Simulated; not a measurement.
PBE against B3LYP (VWN5) for WF6, multiplicity 1. Each level is taken at its own relaxed geometries (where no basis is named, def2-TZVP with def2 ECPs; DFT functionals carry a dispersion term only where D3 is named).

The structure compared is the lowest at B3LYP (VWN5) among those that both levels reach and that pass the checks made (modes over 15 cm⁻¹, clear bonding, no singlet with degenerate open orbitals and, where defined, T1 under 0.022 for singlets or 0.03 for open shells and <S²> within 0.1 of the pure value). Its geometry at B3LYP (VWN5):

```xyz
7

W      0.0000     0.0000     0.0000
F      1.3057     0.7536     1.0660
F     -1.3055     0.7540     1.0660
F     -0.0003    -1.5076     1.0660
F      1.3057    -0.7536    -1.0660
F     -0.0003     1.5076    -1.0660
F     -1.3055    -0.7540    -1.0660
```
Charge 0, spin multiplicity 1.

```tsv
quantity	PBE	B3LYP (VWN5)	PBE − B3LYP (VWN5)
D3h saddle (trigonal prismatic; mode on F atoms) above the Oh minimum (kcal/mol)	15.2	15.8	-0.7
mean F–W bond (Å)	1.858	1.846	+0.011
highest mode (cm⁻¹)	726	758	-32
harmonic zero-point energy (kcal/mol)	8.71	8.99	-0.29
```

Energy differences are electronic, without zero-point terms. The ab initio and DFT runs are restricted. Only some starts were tried; other isomers or loose complexes may lie lower. Modes are matched by rank, not by symmetry. 

B3LYP (VWN5) is itself an approximate functional, so these are differences between two approximations. Differences are taken before rounding.
Like structures have the same bonds, angles within 12° and torsions within 30°; open shells and d-metal species must also agree within 0.045 Å and 12 % in the top mode, and such a diatomic may not be both longer by over 0.015 Å and stiffer by over 3 % at one level, to screen out the grossest mismatches of electronic state.
Spin–orbit coupling is left out, which matters for heavy atoms.
Bonds are judged by distance (1.2 times the sum of covalent radii, 1.32 for bridging hydrogen, 1.5 where pieces are held stiffly; atoms across a flat four-ring of two O, N, S or halogen bridges, and doubly bridged s-block atoms, are not joined).
